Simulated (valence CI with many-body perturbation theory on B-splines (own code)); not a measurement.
Bk26+: calculated level list

Level of theory: configuration interaction combined with many-body perturbation theory (CI+MBPT): three valence electrons over a frozen Dirac-Fock core [Xe] 4f14, a basis of 7 s, 7 p, 8 d, 6 f, 4 g, 1 h functions for each j, with the one-electron correlation potential Σ1, the two-electron term Σ2, the three-electron term Σ3, Breit, model QED; selected CI, second order for the rest, scaled by the run's own slope (own B-spline code, finite nucleus).

No measured spectrum was set against this ion. As an estimate, large intervals hold to a few tenths of a per cent, small ones and those within an open d or f shell to about a per cent. Only levels of the ground parity were solved; by the run's estimate the other parity begins above the list, which can be wrong where configurations are misplaced.

Levels 1 to 19 of 19, with energies above the lowest level, (5d3/2^3) J=3/2. "Leading %" is the weight of the configuration and term that name the level; weights of strongly mixed levels are sums over their largest components and can fall short, so below about 35 % the name and the second component can differ from the true leading terms, or belong to a minority configuration. In the jj column 3d3/2^4 stands for four electrons in 3d with j = 3/2. Lifetimes count E1, E2, E3, M1 and M2 decay at the calculated energies, and are blank where another channel may lead or the interval is too uncertain; long ones can be off by a factor of two.

| No. | Configuration | Term | J | E (cm⁻¹) | Leading % | Lifetime | g | Leading jj |
| --- | --- | --- | --- | --- | --- | --- | --- | --- |
| 1 | 5d³ | ⁴F | 3/2 | 0 | 46 |  | 0.717 | 5d3/2^3 (98 %) |
| 2 | 5d³ | ⁴F | 5/2 | 108160 | 83 | 32.8 μs | 1.058 | 5d3/2^2 5d5/2 (99 %) |
| 3 | 5d³ | ⁴P | 3/2 | 119430 | 39 | 41.2 μs | 1.188 | 5d3/2^2 5d5/2 (98 %) |
| 4 | 5d³ | ²G | 7/2 | 128710 | 49 | 6.53 ms | 1.048 | 5d3/2^2 5d5/2 (97 %) |
| 5 | 5d³ | ²H | 9/2 | 129750 | 46 |  | 1.043 | 5d3/2^2 5d5/2 (99 %) |
| 6 | 5d³ | ⁴P | 1/2 | 129920 | 58 | 108 μs | 1.834 | 5d3/2^2 5d5/2 (100 %) |
| 7 | 5d³ | ²D | 5/2 | 173250 | 42 | 267 μs | 1.259 | 5d3/2^2 5d5/2 (95 %) |
| 8 | 5d³ | ⁴F | 7/2 | 234670 | 65 | 17.6 μs | 1.122 | 5d3/2 5d5/2^2 (98 %) |
| 9 | 5d³ | ⁴F | 9/2 | 244340 | 51 | 30.3 μs | 1.140 | 5d3/2 5d5/2^2 (98 %) |
| 10 | 5d³ | ⁴P | 3/2 | 252310 | 41 | 14.8 μs | 1.122 | 5d3/2 5d5/2^2 (99 %) |
| 11 | 5d³ | ²P | 1/2 | 257900 | 58 | 22.7 μs | 1.498 | 5d3/2 5d5/2^2 (100 %) |
| 12 | 5d³ | ⁴P | 5/2 | 260470 | 40 | 28.4 μs | 1.292 | 5d3/2 5d5/2^2 (95 %) |
| 13 | 5d³ | ²H | 11/2 | 263410 | 100 | 73.7 μs | 1.089 | 5d3/2 5d5/2^2 (100 %) |
| 14 | 5d³ | ²D | 5/2 | 277370 | 46 | 46.5 μs | 1.096 | 5d3/2 5d5/2^2 (98 %) |
| 15 | 5d³ | ²F | 7/2 | 279240 | 79 | 57.1 μs | 1.093 | 5d3/2 5d5/2^2 (98 %) |
| 16 | 5d³ | ²D | 3/2 | 316340 | 78 | 27.0 μs | 0.895 | 5d3/2 5d5/2^2 (95 %) |
| 17 | 5d³ | ²G | 9/2 | 370160 | 50 | 14.6 μs | 1.165 | 5d5/2^3 (98 %) |
| 18 | 5d³ | ²D | 3/2 | 395090 | 44 | 13.9 μs | 1.132 | 5d5/2^3 (96 %) |
| 19 | 5d³ | ²D | 5/2 | 415680 | 60 | 11.1 μs | 1.170 | 5d5/2^3 (96 %) |

The ionisation energy to 5d² ³F2 of the next ion comes out as 734.39 eV (NIST: 733 ± 4 eV (theoretical)). All 19 levels together are meant to be complete up to 432300 cm⁻¹.

The calculation behind this took 62 s of wall time on one thread of Arm Neoverse V1. The host was shared with other jobs.
